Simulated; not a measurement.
Values are calculated unless marked as measured or tabulated.
Problem. Species: the curium ion Cm2+. Configuration: [Hg] 5f8 6p5.75 7s0.25 (fractional occupations, a model configuration). Level of theory: scalar-relativistic Kohn-Sham, PW91, spin-polarised, spherical densities, finite nucleus; open shells are filled with parallel spins first (spin-orbit coupling, left out, can overturn this in heavy ions); Fermi nuclear charge, rms radius 5.8153 fm (a radial shooting solver on a logarithmic mesh with Libxc functionals). Some entries of the table are withheld. Estimate them.

| orbital | occ. | eigenvalue (eV) | r(max) (bohr) |
|---|---|---|---|
| 1s up | 1 | -128721.2 | 0.007511 |
| 1s down | 1 | -128721.2 | 0.007511 |
| 2s up | 1 | -24481.26 | 0.04519 |
| 2s down | 1 | -24481.23 | 0.04519 |
| 2p up | 3 | -20037.83 | 0.03909 |
| 2p down | 3 | -20037.81 | 0.03909 |
| 3s up | 1 | -6276.144 | 0.1282 |
| 3s down | 1 | -6275.466 | 0.1282 |
| 3p up | 3 | -5054.659 | 0.1321 |
| 3p down | 3 | -5053.946 | 0.1321 |
| 3d up | 5 | -4060.278 | 0.1082 |
| 3d down | 5 | -4059.717 | 0.1082 |
| 4s up | 1 | -1648.531 | 0.2849 |
| 4s down | 1 | -1648.085 | 0.2849 |
| 4p up | 3 | -1249.995 | 0.3065 |
| 4p down | 3 | -1249.620 | 0.3065 |
| 4d up | 5 | -871.8921 | 0.3091 |
| 4d down | 5 | -871.4770 | 0.3092 |
| 4f up | 7 | -480.0281 | 0.2662 |
| 4f down | 7 | -479.3730 | 0.2663 |
| 5s up | 1 | -383.9189 | 0.5857 |
| 5s down | 1 | -381.7664 | 0.5849 |
| 5p up | 3 | -258.3722 | 0.6530 |
| 5p down | 3 | -255.5752 | 0.6517 |
| 5d up | 5 | -132.4128 | 0.7328 |
| 5d down | 5 | -129.0337 | 0.7305 |
| 6s up | 1 | -68.7765 | 1.237 |
| 6s down | 1 | -65.3934 | 1.240 |
| 6p up | 3 | -39.1515 | 1.491 |
| 6p down | 2.75 | -36.5307 | 1.505 |
| 5f up | 7 | -19.2195 | 0.9265 |
| 5f down | 1 | -15.8091 | 0.9247 |
| 7s up | 0.25 | -15.7841 | 3.002 |
| 7s down | 0 | -14.9754 | 3.101 |
| 6d up | 0 | -14.3243 | (1) |
| 6d down | 0 | -13.0279 | (2) |
| 7p up | 0 | (3) | (4) |
| 7p down | 0 | (5) | (6) |

Solution. 
(1) 6d up r(max) (bohr): 2.153
(2) 6d down r(max) (bohr): 2.233
(3) 7p up eigenvalue (eV): -10.5709
(4) 7p up r(max) (bohr): 3.980
(5) 7p down eigenvalue (eV): -9.7871
(6) 7p down r(max) (bohr): 3.956

Run time: the calculation behind this needed 0.38 s on one thread (processor not recorded).
